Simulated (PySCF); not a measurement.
Geometry:
| atom | x (Å) | y (Å) | z (Å) |
| --- | --- | --- | --- |
| C1 | -0.957 | -1.535 | -0.577 |
| C2 | -1.682 | -0.423 | 0.172 |
| C3 | -2.427 | 0.514 | -0.772 |
| Ge4 | -0.437 | 0.584 | 1.331 |
| Ge5 | 1.443 | 1.422 | 0.035 |
| Ge6 | 3.164 | -0.271 | -0.182 |
| H7 | -1.665 | -2.139 | -1.170 |
| H8 | -0.213 | -1.127 | -1.282 |
| H9 | -0.426 | -2.220 | 0.103 |
| H10 | -2.408 | -0.878 | 0.868 |
| H11 | -3.147 | -0.045 | -1.393 |
| H12 | -1.734 | 1.026 | -1.461 |
| H13 | -2.988 | 1.290 | -0.228 |
| H14 | -1.179 | 1.759 | 2.004 |
| H15 | 0.115 | -0.339 | 2.440 |
| H16 | 0.976 | 1.862 | -1.369 |
| H17 | 2.066 | 2.655 | 0.723 |
| H18 | 2.599 | -1.526 | -0.874 |
| H19 | 3.664 | -0.676 | 1.218 |
| H20 | 4.363 | 0.241 | -1.003 |

Geometry: PBE0-D3(BJ)/def2-SVP; GIAO absolute shieldings from PySCF 2.14.0 with density-fitted response routines, gas phase, non-relativistic, averaged over equivalent atoms.

At HF/pcSseg-1 (244 basis functions, 39 s wall time on 1 thread of an Arm Neoverse V1, shared host):
```json
{"atoms": "C1/C3", "σ (ppm)": "170.7"}
{"atoms": "C2", "σ (ppm)": "182.3"}
{"atoms": "Ge4", "σ (ppm)": "1659.7"}
{"atoms": "Ge6", "σ (ppm)": "1770.4"}
{"atoms": "Ge5", "σ (ppm)": "1820.0"}
{"atoms": "H14/H15", "σ (ppm)": "28.09"}
{"atoms": "H18/H19/H20", "σ (ppm)": "28.25"}
{"atoms": "H16/H17", "σ (ppm)": "28.63"}
{"atoms": "H7/H8/H9/H11/H12/H13", "σ (ppm)": "30.65"}
{"atoms": "H10", "σ (ppm)": "30.83"}
```

Question: Predict the values at PBE0/pcSseg-1 on the same geometry.

Answer: 
| atoms | σ at PBE0/pcSseg-1 | change |
| --- | --- | --- |
| C1/C3 | 162.3 | -8.4 |
| C2 | 167.0 | -15.3 |
| Ge4 | 1512.2 | -147.5 |
| Ge6 | 1640.2 | -130.2 |
| Ge5 | 1692.2 | -127.8 |
| H14/H15 | 27.24 | -0.85 |
| H18/H19/H20 | 27.57 | -0.68 |
| H16/H17 | 27.78 | -0.85 |
| H7/H8/H9/H11/H12/H13 | 30.15 | -0.50 |
| H10 | 29.84 | -0.99 |

The largest change is at Ge4 (germanium bonded to C, Ge, 2 H). Cost: 244 basis functions, 59 s wall time on 1 thread of an Arm Neoverse V1, shared host.

Relativistic effects, spin–orbit coupling among them, are left out; they matter for Ge and for the light atoms bonded to it.
